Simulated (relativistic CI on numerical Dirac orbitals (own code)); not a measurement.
## Energy levels of Am87+

Calculated at this level of theory: Dirac-Coulomb-Breit CI, orbitals from a KLI potential per configuration, a model potential for QED, unscaled Slater integrals (own radial code, finite nucleus).

Configuration list (outside the closed core 1s2): 2s²2p⁴, 2s2p⁵, 2p⁶, 2s²2p³3s, 2s²2p³3p, 2p⁵3s, 2s²2p³3d, 2p⁵3p, 2p⁵3d, 2s2p⁴3s, 2s2p⁴3p, 2s2p⁴3d, 2s²2p³4s, 2s²2p³4p, 2s²2p³4d, 2s²2p³4f, 2s²2p²3s², 2s²2p²3s3p, 2s²2p³5s, 2s²2p²3s3d, 2s²2p³5p, 2s²2p²3p², 2s²2p³5d, 2s²2p³5f, 2s²2p³5g, 2s²2p²3p3d, 2s2p⁴4s, 2s2p⁴4p, 2s2p³3s², 2s²2p²3d², 2s2p⁴4d, 2s2p⁴4f, 2s2p³3s3p, 2s2p³3s3d, 2s2p³3p², 2s2p³3p3d. Levels of other configurations are missing.

The lowest level is 2s²2p⁴ ³P2, with 67 % of that term; Hund's rules for 2s²2p⁴ give ³P with J = 2, in agreement.

```csv
No.,Configuration,Term,J,E (eV),%,Next component (%),jj configuration (%)
1,2s²2p⁴,³P,2,0.0,67,33 ¹D,2p3/2^2 (100)
2,2s²2p⁴,¹S,0,90.2,66,34 ³P,2p3/2^2 (100)
3,2s²2p⁴,³P,1,4632.8,100,,2p1/2 2p3/2^3 (100)
4,2s²2p⁴,¹D,2,4649.2,67,33 ³P,2p1/2 2p3/2^3 (100)
5,2s2p⁵,³P°,2,5249.9,100,,2s 2p3/2^3 (100)
6,2s2p⁵,¹P°,1,5373.9,65,35 ³P°,2s 2p3/2^3 (100)
7,2s²2p⁴,³P,0,9340.3,66,34 ¹S,2p3/2^4 (100)
8,2s2p⁵,³P°,0,9907.3,100,,2s 2p1/2 2p3/2^4 (100)
9,2s2p⁵,³P°,1,9951.1,65,35 ¹P°,2s 2p1/2 2p3/2^4 (100)
10,2p⁶,¹S,0,10677.2,100,,closed (100)
11,2s²2p³3s,³P°,2,14109.8,49,23 ⁵S°,2p3/2 3s (100)
12,2s²2p³3s,¹P°,1,14122.9,33,28 ³D°,2p3/2 3s (100)
13,2s²2p³3p,³D,2,14296.3,26,22 ¹D,2p3/2 3p1/2 (100)
14,2s²2p³3p,³P,1,14296.6,33,19 ⁵P,2p3/2 3p1/2 (100)
15,2s²2p³3p,³D,3,15632.1,51,23 ⁵P,2p3/2 3p3/2 (100)
16,2s²2p³3p,³P,1,15633.6,34,29 ¹P,2p3/2 3p3/2 (100)
17,2s²2p³3p,³P,2,15675.1,46,22 ¹D,2p3/2 3p3/2 (100)
18,2s²2p³3p,³P,0,15713.9,68,32 ¹S,2p3/2 3p3/2 (100)
19,2s²2p³3d,³D°,2,15794.7,33,29 ³F°,2p3/2 3d3/2 (100)
20,2s²2p³3d,³F°,3,15804.3,27,23 ¹F°,2p3/2 3d3/2 (100)
21,2s²2p³3d,³D°,1,15811.0,37,27 ³P°,2p3/2 3d3/2 (100)
22,2s²2p³3d,³P°,0,15820.7,66,23 ⁵D°,2p3/2 3d3/2 (100)
23,2s²2p³3d,³F°,4,16095.2,52,23 ⁵D°,2p3/2 3d5/2 (100)
24,2s²2p³3d,³D°,2,16111.9,34,29 ³P°,2p3/2 3d5/2 (100)
25,2s²2p³3d,³D°,3,16131.3,49,21 ¹F°,2p3/2 3d5/2 (100)
26,2s²2p³3d,¹P°,1,16151.6,31,30 ³D°,2p3/2 3d5/2 (100)
27,2s²2p³3s,⁵S°,2,18729.9,54,35 ³D°,2p1/2 2p3/2^2 3s (100)
28,2s²2p³3s,³S°,1,18747.3,56,44 ³D°,2p1/2 2p3/2^2 3s (100)
29,2s²2p³3s,³D°,3,18751.4,100,,2p1/2 2p3/2^2 3s (100)
30,2s²2p³3s,¹D°,2,18765.6,68,31 ³D°,2p1/2 2p3/2^2 3s (100)
31,2s²2p³3s,³P°,0,18837.8,100,,2p1/2 2p3/2^2 3s (100)
32,2s²2p³3s,³P°,1,18840.9,67,33 ¹P°,2p1/2 2p3/2^2 3s (100)
33,2s²2p³3p,⁵P,1,18909.0,46,22 ³D,2p1/2 2p3/2^2 3p1/2 (100)
34,2s²2p³3p,³F,2,18915.8,33,28 ³P,2p1/2 2p3/2^2 3p1/2 (100)
35,2s²2p³3p,³F,3,18928.8,44,33 ¹F,2p1/2 2p3/2^2 3p1/2 (100)
36,2s²2p³3p,³P,2,19001.4,49,22 ¹D,2p1/2 2p3/2^2 3p1/2 (99)
37,2s²2p³3p,³D,1,19011.9,74,22 ¹P,2p1/2 2p3/2^2 3p1/2 (100)
38,2s²2p³3p,³P,0,19091.3,66,34 ¹S,2p1/2 2p3/2^2 3p1/2 (99)
39,2s2p⁴3s,⁵P,3,19264.8,68,32 ³D,2s 2p3/2^2 3s (100)
40,2s2p⁴3s,³P,2,19310.9,57,19 ³D,2s 2p3/2^2 3s (100)
41,2s2p⁴3s,³S,1,19426.0,66,20 ⁵P,2s 2p3/2^2 3s (100)
42,2s2p⁴3s,¹P,1,19437.7,35,34 ³D,2s 2p3/2^2 3s (100)
43,2s2p⁴3s,³P,2,19450.3,58,20 ¹D,2s 2p3/2^2 3s (100)
44,2s2p⁴3p,³D°,3,19459.7,41,23 ⁵D°,2s 2p3/2^2 3p1/2 (100)
45,2s2p⁴3p,⁵P°,2,19461.7,29,26 ³P°,2s 2p3/2^2 3p1/2 (100)
46,2s2p⁴3s,¹S,0,19484.6,66,34 ³P,2s 2p3/2^2 3s (99)
47,2s2p⁴3p,³P°,1,19614.4,50,24 ¹P°,2s 2p3/2^2 3p1/2 (100)
48,2s2p⁴3p,³P°,1,19616.8,33,22 ³D°,2s 2p3/2^2 3p1/2 (100)
49,2s2p⁴3p,³P°,0,19617.3,77,19 ⁵D°,2s 2p3/2^2 3p1/2 (100)
50,2s2p⁴3p,³D°,2,19617.7,31,25 ³F°,2s 2p3/2^2 3p1/2 (100)
51,2s²2p³3p,⁵P,3,20253.5,55,23 ³F,2p1/2 2p3/2^2 3p3/2 (100)
52,2s²2p³3p,³P,0,20254.9,100,,2p1/2 2p3/2^2 3p3/2 (100)
53,2s²2p³3p,³P,2,20256.9,40,30 ³D,2p1/2 2p3/2^2 3p3/2 (100)
54,2s²2p³3p,¹P,1,20270.5,54,25 ³D,2p1/2 2p3/2^2 3p3/2 (100)
55,2s²2p³3p,³F,4,20272.7,100,,2p1/2 2p3/2^2 3p3/2 (100)
56,2s²2p³3p,³D,3,20274.2,72,26 ¹F,2p1/2 2p3/2^2 3p3/2 (100)
57,2s²2p³3p,³P,1,20332.7,79,9 ¹P,2p1/2 2p3/2^2 3p3/2 (100)
58,2s²2p³3p,¹D,2,20343.1,51,31 ³P,2p1/2 2p3/2^2 3p3/2 (100)
59,2s²2p³3p,³P,1,20377.7,52,27 ³S,2p1/2 2p3/2^2 3p3/2 (100)
60,2s²2p³3p,³D,2,20377.9,42,37 ¹D,2p1/2 2p3/2^2 3p3/2 (100)
61,2s²2p³3d,⁵D°,1,20429.2,48,36 ³D°,2p1/2 2p3/2^2 3d3/2 (100)
62,2s²2p³3d,³F°,2,20429.6,41,35 ⁵D°,2p1/2 2p3/2^2 3d3/2 (100)
63,2s²2p³3d,⁵D°,0,20432.3,55,24 ³P°,2p1/2 2p3/2^2 3d3/2 (100)
64,2s²2p³3d,³G°,3,20433.4,43,27 ³D°,2p1/2 2p3/2^2 3d3/2 (100)
65,2s²2p³3d,³G°,4,20443.7,50,39 ¹G°,2p1/2 2p3/2^2 3d3/2 (100)
66,2s²2p³3d,³F°,3,20464.4,39,28 ¹F°,2p1/2 2p3/2^2 3d3/2 (100)
67,2s²2p³3d,³D°,2,20468.6,39,28 ³P°,2p1/2 2p3/2^2 3d3/2 (95)
68,2s²2p³3d,³P°,1,20475.6,44,30 ³S°,2p1/2 2p3/2^2 3d3/2 (92)
69,2s²2p³4s,³P°,2,20490.2,47,22 ⁵S°,2p3/2 4s (95)
70,2s²2p³4s,¹P°,1,20495.5,30,25 ³D°,2p3/2 4s (92)
```

Energies count from the lowest computed level; ° marks odd parity. Filled j subshells are mostly left out of the jj labels.

The mean weight of the leading LS term, summed over parents, in these 70 levels is 56 %, and that of the leading jj configuration (from the same eigenvectors) 100 %, so the LS labels are nominal.

At this charge energies of transitions that change n are usually good to better than 1 %, and those within a shell (Δn = 0) to a few per cent.

LS names give the leading component of a level, which can be under half, so a name can repeat, a term be missing and a line seem to break the LS rules.

Timing: the calculation behind this took 4.4 s of wall time on one thread (processor not recorded).
